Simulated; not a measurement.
`C[O][Ga]([O]C)[O]C` + `FC(F)(F)[SeH]` → `C[Se]C(F)(F)F` + `C[O][Ga]([OH])[O]C`  (substitution at a C–O bond)

Gas-phase electronic energies from the program, PBE0-D4/def2-TZVP geometries. CCSD(T)/CBS is the MP2 limit (def2-TZVPP, def2-QZVPP) plus CCSD(T) − MP2 in def2-TZVPP, frozen cores. DFT in def2-TZVPP. B3LYP here is the variant with VWN-RPA as its local correlation; programs differ in this. For Ga, Se outer-core shells are correlated without core-valence functions, which leaves a few kJ/mol of doubt a bond. Scalar relativity is left out up to krypton. One conformer a species, not always the lowest.

```csv
level,ΔE (kcal/mol)
PBE0-D4,-16.2
B3LYP-D4,-15.1
B3LYP,-15.0
HF/CBS(def2),-13.7
```

Problem. What does CCSD(T)/CBS give? (Best estimate.)

Solution. The program gave: -17.2 kcal/mol. The listed levels differ from it by 1.0, 2.1, 2.2, 3.5 kcal/mol.

Largest T1 diagnostic among the species: 0.014.

In def2-TZVPP, CCSD(T) changes the Hartree–Fock value by −2.7 kcal/mol (the triples alone add −0.4 kcal/mol) and MP2 changes it by −4.7 kcal/mol.

CCSD(T)/CBS has its own doubt, a few kJ/mol and more with outer-core shells, so smaller differences from it don't rank the levels.

Wall times of runs on species here: PBE0-D4/def2-TZVP vibrational analysis (3 runs), 55 s to 2.4 min each. They ran on 2 to 4 threads of AMD EPYC 7R13 or Arm Neoverse V2, plus one NVIDIA H100 GPU for one of the runs. Shared hosts and GPUs; development build.
